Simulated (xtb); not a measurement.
xtb was given this input:
```
$ xtb mol.xyz --gfn 2 --hess --json

# file mol.xyz
5

Ge     0.00000000    -0.00000000     0.00000000
H     -0.59006963    -0.86482524    -1.04966053
H      0.55512279    -0.84636567     1.08323401
H     -1.04872747     0.88859607     0.55539157
H      1.08367430     0.82259483    -0.58896505
```

Question: What is the computed dipole moment (GFN2-xTB in xtb)?

Answer: 0.00 D

Question: Give the HOMO-LUMO gap at the level GFN2-xTB.

Answer: 8.62 eV
